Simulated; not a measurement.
Reactions of `[NH2][Zn][AlH][Cl]`.

Gas-phase electronic energies from the program, PBE0-D4/def2-TZVP geometries. CCSD(T)/CBS adds triple-zeta CCSD(T) − MP2 to the extrapolated MP2 energy (def2 sets, frozen cores). This one scheme is used for every species. Functionals use def2-TZVPP. Scalar relativity is left out up to krypton. One conformer a species, not always the lowest.

| reaction | MP2/CBS(def2) (kcal/mol) | CCSD/CBS(def2) (kcal/mol) | ωB97X-V (kcal/mol) | PBE-D4 (kcal/mol) | CCSD(T)/CBS(def2) (kcal/mol) |
| --- | --- | --- | --- | --- | --- |
| `[NH2][Zn][AlH][Cl]` + `CCO` → `[OH][AlH][Cl]` + `C[CH2][Zn][NH2]` | -43.2 | -38.2 | -36.1 | -34.0 | -38.7 |
| `[NH2][Zn][AlH][Cl]` + `C#C[SiH2]CC` → `C[CH2][Zn][NH2]` + `C#C[SiH2][AlH][Cl]` | 13.7 | 14.6 | 14.4 | 12.6 | 14.0 |
| `[NH2][Zn][AlH][Cl]` + `CF` → `[NH2][Zn][CH2]F` + `[AlH2][Cl]` | 16.8 | 18.2 | 17.3 | 18.7 | 18.0 |
| `[NH2][Zn][AlH][Cl]` + `COCF` → `[NH2][Zn][CH2]F` + `C[O][AlH][Cl]` | -26.7 | -23.7 | -21.9 | -19.8 | -23.6 |

Largest T1 diagnostic: 0.015, for `[NH2][Zn][CH2]F`.

Wall-clock times of runs on species here (4 to 13 atoms): PBE-D4/def2-TZVPP single point (11 runs), 0.5 to 3.1 s each; PBE0-D4/def2-TZVP vibrational analysis (10 runs), 2.9 s to 2.7 min each. They ran on 2 to 4 threads of Arm Neoverse V1 or Arm Neoverse V2 (where recorded). Some hosts were shared with other jobs. The program was a development build.
